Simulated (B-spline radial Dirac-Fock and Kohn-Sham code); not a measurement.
# Es¹⁹⁺: scattering cross sections and density moments

System: einsteinium as Es¹⁹⁺ in the configuration 1s2 2s2 2p6 3s2 3p6 3d10 4s2 4p6 4d10 4f14 5s2 5p6 5d10 6s2.

Input of the calculation (task.json; shells as n, l, electrons):

```json
{"items": [{
  "Z": 99,
  "q": 19,
  "cfg": [[1, 0, 2], [2, 0, 2], [2, 1, 6], [3, 0, 2], [3, 1, 6], [3, 2, 10], [4, 0, 2], [4, 1, 6], [4, 2, 10], [4, 3, 14], [5, 0, 2], [5, 1, 6], [5, 2, 10], [6, 0, 2]],
  "A": 252,
  "rrms": 5.8505,
  "do": ["scatter"],
  "s": [0.0, 0.05, 0.1, 0.15, 0.2, 0.25, 0.3, 0.35, 0.4, 0.45, 0.5, 0.6, 0.7, 0.8, 0.9, 1.0, 1.1, 1.2, 1.4, 1.6, 1.8, 2.0, 2.5, 3.0, 3.5, 4.0, 5.0, 6.0],
  "pz": [0, 0.1, 0.2, 0.3, 0.4, 0.5, 0.6, 0.8, 1.0, 1.2, 1.4, 1.6, 1.8, 2.0, 2.5, 3.0, 4.0, 5.0, 7.0, 10.0, 15.0, 20.0, 30.0, 40.0, 60.0, 100.0],
  "hv_scatter": [2000, 5000, 10000, 30000, 50000, 100000, 500000, 1000000]
}]}
```

Run with: `python xray_run.py task.json out`

Calculated with a radial B-spline solver, using Dirac-Fock densities.

* Sum of ⟨r⟩: 26.76 bohr
* Sum of ⟨r²⟩: 15.40 bohr²
* Sum of ⟨1/r⟩: 887.18 per bohr
* Langevin diamagnetic susceptibility: -12.2 × 10⁻⁶ cm³/mol
* Lamb shielding (α²/3)Σ⟨1/r⟩: 15750 ppm

Coherent scattering is the Thomson cross section weighted by f₀², without anomalous dispersion; incoherent scattering is Klein-Nishina weighted by S. The Lamb formula is the non-relativistic shielding expression. Electron correlation is left out.

```
hν (keV)  coherent (b)  incoherent (b)  incoherent per electron (b)
       2          4107          0.8719                       0.0109
       5          3482           3.927                       0.0491
      10          2367           9.182                        0.115
      30         730.4           22.07                        0.276
      50         358.5           27.50                        0.344
     100         119.3           30.80                        0.385
     500         6.851           22.24                        0.278
    1000         1.831           16.62                        0.208
```

Incoherent scattering overtakes coherent scattering between 100 and 500 keV.
